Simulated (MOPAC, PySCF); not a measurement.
[Mo(NH2)4(CH3)2], neutral singlet in the gas phase. 

Cartesian coordinates (Å):
```xyz
21

Mo     0.0592    -0.0418    -0.1280
N      0.1578    -1.8144     0.8278
H      1.0008    -2.1661     1.3006
H     -0.5486    -2.5593     0.8012
N      1.4184     0.3344     1.2369
H      1.5493    -0.1237     2.1435
H      2.0684     1.1164     1.1057
N      0.3390     1.6737    -1.1498
H     -0.0990     2.5800    -0.9473
H      1.0530     1.7996    -1.8794
N      0.7817    -0.7169    -1.8240
H      1.1998    -1.6523    -1.8627
H      0.7568    -0.2711    -2.7457
C     -1.3573     1.3657     0.7990
H     -0.8515     2.2998     1.1151
H     -1.7006     0.8291     1.7099
H     -2.2381     1.6025     0.1719
C     -1.9028    -0.9625    -0.5128
H     -2.5755    -0.9793     0.3661
H     -1.7954    -1.9833    -0.9308
H     -2.3507    -0.3105    -1.2936
```
Charge 0, multiplicity 1.

All levels are single points at this geometry (BP86-D3(BJ)/def2-SVP); Pople sets use spherical d functions. Orbital energies aren't observables, and empty levels follow the basis.

```json
[
 {"level": "TPSSh-D3(BJ)/def2-TZVP in PySCF", "HOMO (eV)": "-5.60", "LUMO (eV)": "-2.36", "gap (eV)": "3.24", "dipole (D)": "2.29", "vertical IE, Delta-SCF (eV)": "–"},
 {"level": "B3LYP/6-311+G** (LANL2DZ on Mo) in PySCF", "HOMO (eV)": "-6.13", "LUMO (eV)": "-2.46", "gap (eV)": "3.66", "dipole (D)": "2.05", "vertical IE, Delta-SCF (eV)": "–"},
 {"level": "B3LYP/6-31G* (LANL2DZ on Mo) in PySCF", "HOMO (eV)": "-5.65", "LUMO (eV)": "-1.89", "gap (eV)": "3.76", "dipole (D)": "2.27", "vertical IE, Delta-SCF (eV)": "–"},
 {"level": "SVWN5/6-31G* (LANL2DZ on Mo) in PySCF", "HOMO (eV)": "-4.78", "LUMO (eV)": "-2.47", "gap (eV)": "2.31", "dipole (D)": "2.51", "vertical IE, Delta-SCF (eV)": "7.36"},
 {"level": "AM1 in MOPAC", "HOMO (eV)": "-8.99", "LUMO (eV)": "-0.13", "gap (eV)": "8.87", "dipole (D)": "1.96", "vertical IE, Delta-SCF (eV)": "–"},
 {"level": "PM6 in MOPAC", "HOMO (eV)": "-7.52", "LUMO (eV)": "2.37", "gap (eV)": "9.89", "dipole (D)": "2.99", "vertical IE, Delta-SCF (eV)": "–"}
]
```
